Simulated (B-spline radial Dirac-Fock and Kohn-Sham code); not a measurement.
The Ba-like isoelectronic sequence (56 electrons), Z = 70 to 85

These are calculated numbers from an atomic code on a B-spline grid; the model is Dirac-Fock (average of configuration) total-energy differences with a finite nucleus, the Breit interaction including its frequency dependence, and self-energy and vacuum-polarisation corrections. Binding energies in eV, tabulated ground configurations ([Kr] 4d10 4f10 throughout). Correlation and solid-state effects are left out.

```csv
ion,3p1/2,3d3/2,4p3/2,outermost level,NIST ionisation energy
Yb¹⁴⁺,2488.5,1886.8,649.2,297.5 (4f),324 ± 16
Lu¹⁵⁺,2618.9,1992.8,700.1,335.8 (4f),361 ± 19
Hf¹⁶⁺,2753.8,2102.2,753.0,375.9 (4f),399 ± 20
Ta¹⁷⁺,2893.0,2215.0,807.9,417.9 (4f),439 ± 22
W¹⁸⁺,3036.7,2331.1,864.6,461.8 (4f),462.1 ± 1.4
Re¹⁹⁺,3184.9,2450.6,923.3,507.5 (4f),520 ± 30
Os²⁰⁺,3337.6,2573.4,983.9,555.0 (4f),570 ± 30
Ir²¹⁺,3494.9,2699.6,1046.4,604.3 (4f),610 ± 30
Pt²²⁺,3656.8,2829.0,1110.8,655.5 (4f),660 ± 30
Au²³⁺,3823.4,2961.8,1177.1,708.4 (4f),710 ± 40
Hg²⁴⁺,?,?,?,?,?
Tl²⁵⁺,4170.9,3237.3,1315.3,819.6 (4f),820 ± 40
Pb²⁶⁺,4351.9,3380.1,1387.2,877.9 (4f),870 ± 40
Bi²⁷⁺,4537.9,3526.1,1461.0,937.9 (4f),930 ± 50
Po²⁸⁺,4728.9,3675.5,1536.7,999.7 (4f),990 ± 50
At²⁹⁺,4925.0,3828.2,1614.2,1063.2 (4f),1050 ± 50
```

**Question.** Fill in the row of Hg²⁴⁺.

**Answer.** 3p1/2 3994.7, 3d3/2 3097.9, 4p3/2 1245.3, outermost 763.1 (4f), NIST 760 ± 40 eV.

NIST's values are for the lowest levels; a dash marks a value that is missing or belongs to another shell. Their kind here: semi-empirical, theoretical. Where a p, d or f shell is open in either ion the computed value averages over both j values and all terms, while the table refers to the lowest levels; that difference holds spin-orbit splitting (largest in heavy or highly charged ions), term energies where several electrons share open shells, and correlation, and it can reach 10 % or more.
